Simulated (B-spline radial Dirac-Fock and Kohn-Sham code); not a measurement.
## Core and valence levels of Ac³⁺

System: the Ac³⁺ ion, configuration [Xe] 4f14 5d10 6s2 6p6, inside a Watson sphere of charge -3 and radius 2.4 Å (a model of the Madelung potential; inside it an electron's potential energy is raised by 18.0 eV); nuclear rms radius 5.6697 fm (A = 227).

Input of the calculation (task.json; shells as n, l, electrons):

```json
{"items": [{
  "Z": 89,
  "q": 3,
  "cfg": [[1, 0, 2], [2, 0, 2], [2, 1, 6], [3, 0, 2], [3, 1, 6], [3, 2, 10], [4, 0, 2], [4, 1, 6], [4, 2, 10], [4, 3, 14], [5, 0, 2], [5, 1, 6], [5, 2, 10], [6, 0, 2], [6, 1, 6]],
  "A": 227,
  "rrms": 5.6697,
  "watson": [-3, 2.4],
  "do": ["binding"]
}]}
```

Command: `python xray_run.py task.json out`

Calculated with a radial B-spline solver, using ΔSCF Dirac-Fock with Breit, self-energy and vacuum polarisation, finite nucleus, configuration average. No correlation. Energies are counted from the vacuum level.

All terms are in eV, carry their sign (relaxation lowers the binding energy) and add up to the binding energy; ⟨r⟩ is the mean radius of the orbital in the initial state.

```
  subshell  −ε (Koopmans)  relaxation    Gaunt  retardation      QED  binding energy  ⟨r⟩ (bohr)
    K (1s)       107520.0     -100.33  -472.99        45.39  -227.57        106764.5       0.014
   L1 (2s)        20013.4      -59.48   -56.31         4.29   -36.82         19865.1       0.059
L2 (2p1/2)        19248.3      -65.09   -95.47         9.38    -2.28         19094.9       0.048
L3 (2p3/2)        15994.4      -59.60   -61.50        14.36    -4.60         15883.1       0.058
   M1 (3s)         5073.6      -32.81   -10.82         0.79    -8.65          5022.1       0.154
M2 (3p1/2)         4727.7      -34.32   -18.58         1.50    -0.77          4675.5       0.146
M3 (3p3/2)         3976.5      -31.31   -11.48         2.84    -1.20          3935.4       0.163
M4 (3d3/2)         3426.1      -34.90    -8.21         0.78     0.64          3384.4       0.141
M5 (3d5/2)         3272.4      -33.89    -5.68         0.85     0.25          3233.9       0.146
   N1 (4s)         1307.3      -14.11    -2.33         0.16    -2.25          1288.8       0.337
N2 (4p1/2)         1152.1      -14.22    -4.15         0.32    -0.14          1133.9       0.337
N3 (4p3/2)          957.2      -12.63    -2.27         0.65    -0.25           942.7       0.371
N4 (4d3/2)          707.3      -12.83    -1.19         0.08     0.20           693.5       0.370
N5 (4d5/2)          670.8      -12.35    -0.60         0.11     0.11           658.1       0.381
N6 (4f5/2)          342.0      -12.95     0.25        -0.11     0.17           329.3       0.375
N7 (4f7/2)          332.9      -12.70     0.51        -0.10     0.14           320.7       0.381
   O1 (5s)          296.8       -4.68    -0.40         0.01    -0.51           291.2       0.719
O2 (5p1/2)          235.9       -4.45    -0.75         0.04     0.00           230.8       0.753
O3 (5p3/2)          192.3       -3.81    -0.33         0.12    -0.03           188.3       0.828
O4 (5d3/2)          99.99       -3.23    -0.05        -0.01     0.06           96.77       0.944
O5 (5d5/2)          93.51       -3.05     0.05         0.00     0.04           90.55       0.973
   P1 (6s)          53.36       -0.73    -0.05         0.00    -0.10           52.47       1.619
P2 (6p1/2)          34.08       -0.67    -0.11         0.00     0.01           33.31       1.788
P3 (6p3/2)          26.38       -0.49    -0.04         0.02     0.00           25.87       1.987
```

For the deepest level, K (1s), the Breit terms make up -0.401 % of the binding energy, QED -0.213 % and orbital relaxation -0.094 %.

Spin-orbit splittings: 2p 3211.8 eV, 3p 740.2 eV, 3d 150.5 eV, 4p 191.2 eV, 4d 35.43 eV, 4f 8.58 eV, 5p 42.51 eV, 5d 6.22 eV.
